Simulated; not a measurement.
Born–Oppenheimer molecular dynamics of FH6OPSi (10 atoms, charge 0, multiplicity 1). It starts at the highest image of a converged band. Of that band: Neighbouring images differ by up to 2.1 eV, so the band resolves the path poorly. A vibrational analysis at the climbing image gives one clearly imaginary mode, 1313i cm⁻¹: a first-order saddle point.

All numbers below come from RKS PBE0-D4/6-31G* in the program.

```json
{
 "ensemble": "NVE (velocity Verlet)",
 "time step": "0.5 fs",
 "steps asked": "199",
 "starting velocities drawn for": "300 K",
 "seed": "5980"
}
```

Frames 0.5 fs apart, positions in Å, forces in eV/Å.

Velocities at 55.0 fs (Å/ps):

```
Si -2.35 4.53 -8.63
H -22.61 51.08 96.22
F -10.06 0.27 -5.55
H -27.16 -12.48 -9.23
O -0.22 7.23 -5.70
H 14.96 41.31 -17.82
P 10.44 -11.06 7.17
H -22.41 -5.37 27.16
H 17.65 -36.86 14.95
H -22.47 56.07 104.10
```

```xyz
10
Properties=species:S:1:pos:R:3:forces:R:3 time_fs=55.0 energy_less_start_eV=-2.227 T=2454
Si 0.305 -0.613 0.040 -0.79 1.13 2.80
H -0.969 2.569 6.229 0.00 0.00 0.00
F 1.150 0.318 -0.840 2.34 1.83 -1.86
H -0.288 0.160 1.143 0.00 0.25 0.34
O -0.996 -0.916 -0.780 -2.70 -2.31 -2.85
H -0.997 -1.520 -1.565 0.00 0.82 0.98
P 1.525 -1.990 1.097 0.98 -1.59 0.38
H 0.378 -2.744 1.462 -0.03 -0.03 0.19
H 1.811 -2.854 0.004 0.20 -0.10 0.02
H -0.521 1.975 6.250 0.00 0.00 0.00
10
Properties=species:S:1:pos:R:3:forces:R:3 time_fs=55.5 energy_less_start_eV=-2.237 T=2464
Si 0.303 -0.610 0.036 -0.74 0.85 3.08
H -0.980 2.594 6.277 -0.04 0.06 0.00
F 1.145 0.318 -0.843 2.46 1.96 -1.96
H -0.301 0.154 1.139 0.05 0.25 0.34
O -0.996 -0.912 -0.783 -2.73 -2.14 -2.67
H -0.990 -1.498 -1.573 -0.03 0.60 0.73
P 1.531 -1.995 1.101 0.64 -1.63 0.28
H 0.367 -2.746 1.475 0.23 0.12 0.09
H 1.820 -2.872 0.011 0.14 -0.02 0.10
H -0.533 2.003 6.302 0.04 -0.06 0.00
10
Properties=species:S:1:pos:R:3:forces:R:3 time_fs=56.0 energy_less_start_eV=-2.242 T=2468
Si 0.302 -0.608 0.032 -0.72 0.60 3.33
H -0.992 2.620 6.325 -0.08 0.10 0.00
F 1.141 0.319 -0.846 2.56 2.07 -2.04
H -0.315 0.149 1.135 0.10 0.25 0.34
O -0.997 -0.909 -0.787 -2.74 -1.89 -2.37
H -0.983 -1.476 -1.579 -0.06 0.32 0.36
P 1.536 -2.001 1.105 0.32 -1.66 0.19
H 0.356 -2.749 1.489 0.45 0.25 0.00
H 1.830 -2.891 0.019 0.09 0.06 0.19
H -0.544 2.031 6.354 0.08 -0.10 0.00
10
Properties=species:S:1:pos:R:3:forces:R:3 time_fs=56.5 energy_less_start_eV=-2.239 T=2466
Si 0.301 -0.606 0.028 -0.72 0.38 3.55
H -1.003 2.646 6.373 -0.10 0.12 -0.01
F 1.136 0.320 -0.849 2.64 2.17 -2.11
H -0.328 0.144 1.133 0.16 0.23 0.32
O -0.998 -0.906 -0.791 -2.73 -1.59 -1.95
H -0.975 -1.452 -1.584 -0.08 -0.01 -0.10
P 1.541 -2.007 1.108 0.04 -1.66 0.11
H 0.347 -2.751 1.503 0.65 0.35 -0.09
H 1.839 -2.909 0.027 0.04 0.14 0.26
H -0.555 2.059 6.406 0.10 -0.12 0.01
10
Properties=species:S:1:pos:R:3:forces:R:3 time_fs=57.0 energy_less_start_eV=-2.230 T=2457
Si 0.299 -0.603 0.025 -0.73 0.17 3.74
H -1.015 2.672 6.421 -0.10 0.13 -0.01
F 1.132 0.321 -0.853 2.70 2.24 -2.15
H -0.341 0.140 1.131 0.22 0.21 0.30
O -1.000 -0.904 -0.795 -2.70 -1.28 -1.48
H -0.968 -1.428 -1.589 -0.09 -0.33 -0.59
P 1.547 -2.013 1.112 -0.21 -1.64 0.03
H 0.339 -2.752 1.517 0.82 0.43 -0.17
H 1.849 -2.928 0.036 -0.02 0.21 0.33
H -0.566 2.086 6.458 0.10 -0.13 0.01
10
Properties=species:S:1:pos:R:3:forces:R:3 time_fs=57.5 energy_less_start_eV=-2.219 T=2447
Si 0.298 -0.601 0.022 -0.75 0.00 3.88
H -1.027 2.699 6.470 -0.08 0.10 -0.01
F 1.129 0.322 -0.857 2.74 2.29 -2.18
H -0.353 0.137 1.130 0.28 0.19 0.27
O -1.002 -0.901 -0.799 -2.66 -1.02 -1.04
H -0.961 -1.405 -1.596 -0.08 -0.61 -1.04
P 1.552 -2.019 1.116 -0.41 -1.59 -0.04
H 0.333 -2.752 1.530 0.95 0.48 -0.23
H 1.859 -2.945 0.045 -0.06 0.26 0.37
H -0.576 2.113 6.510 0.08 -0.10 0.01
10
Properties=species:S:1:pos:R:3:forces:R:3 time_fs=58.0 energy_less_start_eV=-2.212 T=2440
Si 0.296 -0.598 0.019 -0.76 -0.16 3.99
H -1.039 2.725 6.518 -0.05 0.06 0.00
F 1.125 0.324 -0.861 2.75 2.31 -2.18
H -0.365 0.133 1.129 0.34 0.16 0.23
O -1.004 -0.899 -0.804 -2.60 -0.84 -0.70
H -0.955 -1.383 -1.605 -0.07 -0.78 -1.36
P 1.557 -2.025 1.119 -0.58 -1.51 -0.10
H 0.329 -2.750 1.543 1.04 0.51 -0.28
H 1.868 -2.962 0.056 -0.11 0.31 0.40
H -0.586 2.140 6.562 0.05 -0.06 0.00
10
Properties=species:S:1:pos:R:3:forces:R:3 time_fs=58.5 energy_less_start_eV=-2.214 T=2443
Si 0.295 -0.596 0.017 -0.78 -0.30 4.04
H -1.052 2.752 6.566 -0.01 0.01 0.00
F 1.123 0.326 -0.865 2.73 2.30 -2.16
H -0.376 0.130 1.129 0.39 0.14 0.19
O -1.007 -0.897 -0.808 -2.52 -0.79 -0.56
H -0.948 -1.363 -1.618 -0.06 -0.81 -1.47
P 1.562 -2.031 1.123 -0.72 -1.40 -0.15
H 0.328 -2.748 1.556 1.09 0.51 -0.31
H 1.877 -2.978 0.067 -0.14 0.34 0.42
H -0.597 2.167 6.614 0.01 -0.01 0.00
10
Properties=species:S:1:pos:R:3:forces:R:3 time_fs=59.0 energy_less_start_eV=-2.230 T=2458
Si 0.293 -0.593 0.015 -0.78 -0.41 4.05
H -1.064 2.779 6.614 0.03 -0.04 0.00
F 1.120 0.328 -0.870 2.70 2.27 -2.11
H -0.386 0.128 1.130 0.44 0.11 0.15
O -1.010 -0.895 -0.813 -2.42 -0.86 -0.63
H -0.942 -1.346 -1.634 -0.06 -0.71 -1.34
P 1.568 -2.038 1.127 -0.81 -1.26 -0.20
H 0.329 -2.744 1.567 1.11 0.49 -0.34
H 1.886 -2.994 0.080 -0.17 0.36 0.41
H -0.607 2.193 6.667 -0.03 0.04 0.00
10
Properties=species:S:1:pos:R:3:forces:R:3 time_fs=59.5 energy_less_start_eV=-2.256 T=2483
Si 0.291 -0.591 0.013 -0.78 -0.50 4.00
H -1.076 2.806 6.662 0.07 -0.09 0.01
F 1.118 0.330 -0.875 2.64 2.22 -2.04
H -0.394 0.126 1.131 0.48 0.09 0.11
O -1.013 -0.893 -0.818 -2.29 -1.02 -0.90
H -0.936 -1.330 -1.653 -0.07 -0.50 -0.99
P 1.573 -2.045 1.130 -0.87 -1.09 -0.23
H 0.333 -2.740 1.578 1.09 0.45 -0.34
H 1.895 -3.008 0.093 -0.20 0.36 0.39
H -0.617 2.220 6.719 -0.07 0.09 -0.01
10
Properties=species:S:1:pos:R:3:forces:R:3 time_fs=60.0 energy_less_start_eV=-2.287 T=2513
Si 0.290 -0.588 0.012 -0.76 -0.58 3.91
H -1.089 2.833 6.710 0.10 -0.12 0.01
F 1.116 0.333 -0.880 2.55 2.14 -1.94
H -0.402 0.124 1.132 0.51 0.07 0.08
O -1.017 -0.891 -0.823 -2.13 -1.23 -1.29
H -0.930 -1.315 -1.674 -0.10 -0.25 -0.51
P 1.578 -2.051 1.134 -0.89 -0.89 -0.26
H 0.339 -2.734 1.587 1.03 0.39 -0.33
H 1.903 -3.022 0.108 -0.22 0.34 0.35
H -0.627 2.247 6.771 -0.10 0.12 -0.01
10
Properties=species:S:1:pos:R:3:forces:R:3 time_fs=60.5 energy_less_start_eV=-2.317 T=2541
Si 0.288 -0.586 0.011 -0.73 -0.63 3.76
H -1.100 2.859 6.758 0.10 -0.13 0.01
F 1.115 0.336 -0.886 2.45 2.03 -1.83
H -0.408 0.122 1.133 0.54 0.06 0.05
O -1.021 -0.890 -0.828 -1.93 -1.43 -1.71
H -0.924 -1.300 -1.697 -0.14 0.01 0.02
P 1.583 -2.058 1.137 -0.88 -0.66 -0.29
H 0.348 -2.727 1.597 0.94 0.31 -0.31
H 1.910 -3.035 0.123 -0.23 0.31 0.29
H -0.638 2.275 6.823 -0.10 0.13 -0.01
```

Of the whole run (100 fs, mean temperature of the second half 2109 K): The conserved energy stayed within 0.18 meV per atom of its start (net change 0.11 meV per atom), so the integration is sound. The kinetic energy rose, since the run started high on the potential surface and went downhill. It ends in pieces (FH4OPSi + H2), so much of that is their flight and rotation, not heat. A run of 0.1 ps of so small a system gives no equilibrium averages. The orbitals stay closed-shell, which can raise the energy where a bond breaks towards radicals; this wasn't checked here.

The run took 12 min on 1 thread of Arm Neoverse V1 (shared host), peak memory 0.15 GiB.
